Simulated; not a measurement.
Si2C4⁺. The state is a doublet with charge 1. Geometry PBE-D4/def2-SVP, basis def2-TZVP.

```csv
atom,x (Å),y (Å),z (Å)
Si1,-1.4171,1.0303,-2.2204
Si2,1.0501,0.8954,-1.1928
C3,-0.7792,0.2816,-0.7334
C4,0.7126,-1.3277,2.5010
C5,-0.0378,-0.1693,0.2768
C6,0.4714,-0.7102,1.3689
```

```csv
run,HOMO (eV),LUMO (eV)
A,-14.74,-7.66
B,-12.42,-9.83
C,-11.20,-10.47
D,-11.75,-10.44
E,-11.45,-10.65
```

LC-ωPBE has ω = 0.4 bohr⁻¹. Another isomer (doublet) lies 2.02 eV lower at PBE0-D4/def2-TZVP; other spin states weren't run for this one.

HOMO and LUMO are taken over both spins.

Task: The runs used BLYP, LC-ωPBE, PBE, PBE0, r2SCAN. Estimate which is which.

Result: A LC-ωPBE (range-separated); B PBE0 (25 % exact exchange); C BLYP (0 % exact exchange); D r2SCAN (0 % exact exchange); E PBE (0 % exact exchange). Exact exchange lowers occupied and raises empty levels; among semilocal functionals meta-GGAs tend to open the gap a little, and such runs are hard to tell apart. The gap grows from 0.73 eV (BLYP) to 7.08 eV (LC-ωPBE).

Run times: 5 timed runs behind this (inputs of 6 atoms) took 3.5 to 9.5 s of wall time each (median 5.5 s), on 4 threads of Arm Neoverse V2. The hosts were shared with other jobs. The program was a development build.
